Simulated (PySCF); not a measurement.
H2B, charge +1, singlet, at a GFN2-xTB geometry (a state made from the parent by changing its charge). Base run: CCSD(T)/def2-SVP in PySCF.

The PySCF input:
```python
from pyscf import gto, scf, cc

mol = gto.Mole()
mol.atom = '''
    B     0.000000    0.000000    0.000000
    H    -0.000000   -0.000000   -1.175355
    H     0.000000    0.000000    1.175355
'''
mol.basis = 'def2-svp'
mol.charge = 1
mol.spin = 0
mol.verbose = 4
mol.build()

mf = scf.RHF(mol)
mf.kernel()

mycc = cc.CCSD(mf)
mycc.kernel()
et = mycc.ccsd_t()
print('E(CCSD(T)) = %.10f' % (mycc.e_tot + et))
```

Variants of this job, named by their change:

```csv
change,ΔE vs base (mEh),MP2 correlation (Eh),CC correlation without the perturbative part (Eh),basis functions
base,0.000,-0.05773,-0.07498,24
cc.iterative_damping = 0.8,0.000,-0.05773,-0.07498,24
cart = on,___,___,___,___
method = cisd,1.835,-,-,24
density fitting = JK and correlation,0.019,-0.05760,-0.07495,24
frozen = 2,___,___,___,24
cc.direct = True,0.000,-0.05773,-0.07498,24
cc.level_shift = 0.2,0.000,-0.05773,-0.07498,24
frozen = 1,1.629,-0.05605,-0.07338,24
cc.conv_tol = 1e-5,0.000,-0.05773,-0.07498,24
```

**Question.** Fill in the missing entries.

**Answer.** 
- cart = on, ΔE vs base (mEh): -5.487
- cart = on, MP2 correlation (Eh): -0.06178
- cart = on, CC correlation without the perturbative part (Eh): -0.07914
- cart = on, basis functions: 25
- frozen = 2, ΔE vs base (mEh): 56.915
- frozen = 2, MP2 correlation (Eh): -0.01586
- frozen = 2, CC correlation without the perturbative part (Eh): -0.01876
